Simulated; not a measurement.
Consider the redistribution: `[NH2][Al]([NH2])[Cl]` + `CN[SiH]([SiH3])Cl` → `[NH2][Al]([Cl])[Cl]` + `CN[SiH](N)[SiH3]`.

Gas-phase electronic energies from the program, PBE0-D4/def2-TZVP geometries. CCSD(T)/CBS is the MP2 limit (def2-TZVPP, def2-QZVPP) plus CCSD(T) − MP2 in def2-TZVPP, frozen cores. DFT in def2-TZVPP. B3LYP here is the variant with VWN-RPA as its local correlation; programs differ in this. One conformer a species, not always the lowest.

```tsv
level	ΔE (kJ/mol)
PBE-D4	-14.2
B3LYP-D4	-14.4
PBE	-15.5
CCSD/def2-TZVPP	-17.9
```

What does CCSD(T)/CBS give? (Estimate.)

Computed: -15.6 kJ/mol. The listed levels differ from it by 1.4, 1.2, 0.1, -2.3 kJ/mol.

Largest T1 diagnostic among the species: 0.011.

In def2-TZVPP, CCSD(T) changes the Hartree–Fock value by +4.6 kJ/mol (the triples alone add +0.6 kJ/mol) and MP2 changes it by +6.4 kJ/mol.

CCSD(T)/CBS has its own doubt, a few kJ/mol and more with outer-core shells, so smaller differences from it don't rank the levels.

Wall times of runs on species here: PBE0-D4/def2-TZVP vibrational analysis (3 runs), 55 s to 6.6 min each. They ran on 2 to 4 threads of Arm Neoverse V1 (where recorded). Some shared hosts; development build.
